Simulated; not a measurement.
Input for the program: U-wB97X-V/cc-pVTZ on FGaH4O (SMILES O.[F][GaH2]), a point of a bond scan (R = 0.876 Å).

Input:
```yaml
crystal:
  periodic: [false, false, false]
  atoms:
    - {symbol: Ga, position_ang: [0.35456496, -0.41925866, -0.04569609]}
    - {symbol: H, position_ang: [0.62777610, -1.19264869, 1.27827245]}
    - {symbol: H, position_ang: [1.26663665, -0.18702205, -1.29555498]}
    - {symbol: F, position_ang: [-1.41404782, -0.28321277, -0.43270988]}
    - {symbol: O, position_ang: [0.03842161, 1.62799176, 0.61154418]}
    - {symbol: H, position_ang: [-0.81378498, 1.60254274, 0.40844348]}
    - {symbol: H, position_ang: [0.44160570, 2.30195500, 0.05002015]}
basis:
  gaussian:
    orbitals: cc-pVTZ
hamiltonian:
  xc: {name: wB97X-V}
magnetization: {spin_polarized: true, initial_magnetization: 0}
```

The head of its log:

```
WARN dft: RAYON_NUM_THREADS=1 ignored (pool sized by the plan → 1); use --threads N
Functional definition: wB97X-V
integrals: 0.09 GiB planned
945 factors; their error is unknown
integrals: 0.13 GiB planned
220 factors; integrals over basis functions are off by at most 5.8e-6 eV
mean field: 1.19 GiB planned
mean field evaluation 1: about -57200.0293 eV, gradient 3.9e1 eV
mean field evaluation 2: about -57199.2556 eV, gradient 4.5e1 eV
```

Give the final energy of this run.

-2102.2360 hartree.
